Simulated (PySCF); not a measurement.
**La(II) with different ligands**

Computed with PySCF 2.14.0, PBE0, def2-SVP on the ligands, density fitting, scalar-relativistic core potentials, no spin-orbit coupling, vacuum. The metal has lcecp-0-SVP with ECP47. Each complex is relaxed within the symmetry of a template of the same shape. Distances are means of the shortest metal–ligand contacts, charges and spins Mulliken's; removal energies are rigid, with the ligand's formal charge and no counterpoise, so too large; for an anion taken off a cation in vacuum most of it is the attraction of opposite charges, and multiply charged cations can part far more cheaply with an electron moved from ligand to metal. lcecp potentials hold a fixed number of 4f electrons in the core, out of states, spins and gaps. Ligands: NC cyanide bound by N.

| complex | point group | M–first ligand (Å) | charge on M (e) | dipole (D) | removal of one first-named ligand (eV) | strongest infrared band, degenerate modes summed (cm⁻¹) | unstable modes (below −25 cm⁻¹) |
| --- | --- | --- | --- | --- | --- | --- | --- |
| La(NC)2 | C2v | 2.515 | 1.03 | 3.52 | 7.06 | 355 | 0 |

**Question.** Order these by the energy to remove one first-named ligand, lowest first.
A. La(NH2)2
B. La(OH)2
C. La(CN)2
D. LaBr2
E. LaCl2

**Answer.** C (6.87), D (6.97), E (7.72), A (8.81), B (9.37).

**Question.** What else do they give?

**Answer.** 
| complex | point group | M–first ligand (Å) | charge on M (e) | dipole (D) | removal of one first-named ligand (eV) | strongest infrared band, degenerate modes summed (cm⁻¹) | unstable modes (below −25 cm⁻¹) |
| --- | --- | --- | --- | --- | --- | --- | --- |
| La(NH2)2 | nearly C2v | 2.382 | 0.77 | 5.07 | 8.81 | 471 | 0 |
| LaCl2 | C2v | 2.703 | 0.89 | 6.67 | 7.72 | 301 | 0 |
| LaBr2 | C2v | 2.878 | 0.92 | 6.04 | 6.97 | 214 | 0 |
| La(OH)2 | C2v | 2.242 | 0.90 | 3.65 | 9.37 | – | 0 |
| La(CN)2 | C2v | 2.621 | 1.09 | 8.31 | 6.87 | 305 | 0 |

Moved off a saddle point of the template and relaxed again: La(NH2)2. One start shape was tried for each, so a minimum needn't be the lowest isomer. Oxidation states forced by the potential, rare, strongly oxidising or of another configuration in reality: La(NH2)2, La(NC)2, LaCl2, LaBr2, La(OH)2, La(CN)2.

Cost: 24 timed runs behind this (inputs of 3 to 7 atoms) took 0.3 s to 2.7 min of wall time each (median 9.4 s), on 2 threads of various Arm Neoverse and Intel Xeon processors. The hosts were shared, so the times are rough.
